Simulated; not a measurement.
Program: an electronic-structure code.

Input:

```yaml
accuracy: low
crystal:
  lattice:
    - [6.64, 0.0, 0.0]
    - [-3.32, 5.750409, 0.0]
    - [0.0, 0.0, 15.15]
  atoms:
    - { symbol: Mo, position: [-0.01068689, 0.0061003, 0.16798921] }
    - { symbol: Se, position: [0.35214142, 0.16529329, 0.27029073] }
    - { symbol: Se, position: [0.33799621, 0.16868913, 0.06131133] }
    - { symbol: Mo, position: [0.00163843, 0.50936564, 0.17799155] }
    - { symbol: Se, position: [0.34875615, 0.65745583, 0.28043024] }
    - { symbol: Se, position: [0.31229658, 0.64500285, 0.06280822] }
    - { symbol: Mo, position: [0.50505519, -0.01772696, 0.16569696] }
    - { symbol: Se, position: [0.82058521, 0.1617163, 0.28663837] }
    - { symbol: Se, position: [0.82377132, 0.18299319, 0.06316941] }
    - { symbol: Mo, position: [0.50028125, 0.4872998, 0.16566101] }
    - { symbol: Se, position: [0.83441147, 0.68658079, 0.27714616] }
    - { symbol: Se, position: [0.84121845, 0.68377977, 0.06101461] }
basis:
  ecutwfc: 420.0
kpoints:
  mp_grid: { grid: [2, 2, 1] }
hamiltonian:
  xc: pbe
  dispersion: d3bj
scf:
  occupations: { method: fermi_dirac, width: 0.02 }
  lower_state_search: "off"
  max_iter: 86
md:
  timestep: 3
  n_steps: 25
  ensemble: nvt_langevin
  temperature: 1000.0
  initial_velocities: maxwell_boltzmann
  seed: 126954
  pressure: 1.0
```

Command:

```bash
$ dft run input.yaml --threads 2 --pin off --max-ram 5120MiB --backend cpu --events-out ev --progress --plain --runs-dir out
```

**Question.** What does the program answer?

**Answer.** The input was rejected before any iteration.

```
Error: invalid value for `md.pressure`: only applies to ensemble: npt_langevin — drop it or switch ensemble
```

The PBE-D3(BJ) dynamics run behind this (12 atoms in its input) lasted 0.02 s of wall time on 2 threads of Intel Xeon Platinum 8488C (Sapphire Rapids). The host was shared, so the time is rough. The program was a development build.
